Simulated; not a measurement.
Reactions of `OBOCF`.

Gas-phase electronic energies from the program, PBE0-D4/def2-TZVP geometries. CBS: MP2 limit from def2 TZ/QZ plus the TZ coupled-cluster correction, frozen cores. This one scheme is used for every species, atoms too. No spin–orbit coupling; open shells (•) take unrestricted orbitals. Spin–orbit coupling would lower the free atoms: a little for B, C, F, O. One conformer a species, not always the lowest.

(1) Order these by ΔE at CCSD(T)/CBS, lowest first. (Estimate.)
A. `OBOCF` → `[BH]O`• + `[O]CF`•
B. `OBOCF` + H₂ → `BOCF` + H₂O
C. `OBOCF` + H–F → `OBF` + `OCF`
D. `OBOCF` → B• + C• + F• + 4 H• + 2 O•
E. `OBOCF` + CH₃NH₂ → `CNBOCF` + H₂O
F. `OBOCF` + H–F → `FBOCF` + H₂O

Largest T1 diagnostic: 0.021, for `[O]CF`•.

## Answers

(1) C (-0.19 eV), F (-0.10 eV), E (+0.10 eV), B (+1.21 eV), A (+6.11 eV), D (+38.27 eV).

Wall times of runs on species here: PBE0-D4/def2-TZVP vibrational analysis (11 runs), 0.15 s to 2.9 min each. They ran on 2 threads of various Arm Neoverse processors (where recorded). Some shared hosts; development build.
